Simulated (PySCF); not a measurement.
Bonding in InMe2(PH2)

InMe2(PH2), C2H8InP.
Geometry (PBE0-D3(BJ)/def2-SVP, Å), atoms numbered from 1 in this order:
```xyz
12
C2H8InP angstrom
In    -0.061   -0.078    0.120
C      2.105   -0.166    0.078
H      2.439   -1.014   -0.539
H      2.478   -0.329    1.102
H      2.549    0.761   -0.311
C     -1.208    1.755   -0.019
H     -2.288    1.560    0.034
H     -0.984    2.267   -0.968
H     -0.928    2.434    0.802
P     -1.310   -2.232    0.525
H     -2.302   -1.956   -0.466
H     -0.489   -3.001   -0.356
```

Bond orders from the PBE0/pcSseg-1 (def2-TZVP on In) density (PySCF). Geometry: PBE0-D3(BJ)/def2-SVP, one conformer, isolated molecule. Atoms past krypton carry effective core potentials; spin–orbit coupling is left out.

**Question.** Set the Mayer orders of the bonds between heavy atoms beside their lengths.

**Answer.** 
```tsv
bond	length (Å)	Mayer order
In1–C2	2.169	0.970
In1–C6	2.167	0.974
In1–P10	2.523	1.024
```

**Question.** And the bonds to hydrogen?

**Answer.** C–H: 0.93 to 0.94 (6 bonds); H–P: 0.92 to 0.93 (2 bonds).

**Question.** Sum the orders of all bonds at each heavy atom with more than one neighbour.

**Answer.** In1 2.968, C2 3.785, C6 3.785, P10 2.874. Orders between atoms that aren't bonded are not in these sums.

For a closed shell the Mayer order of atoms A and B is Σ (PS)μν (PS)νμ over the basis functions μ on A and ν on B, with P the density and S the overlap matrix.

The run behind these numbers computed NMR shieldings as well. On an Arm Neoverse V1 with one thread, no GPU, on a shared host, this took 19 s wall (grids of density and orbitals included).
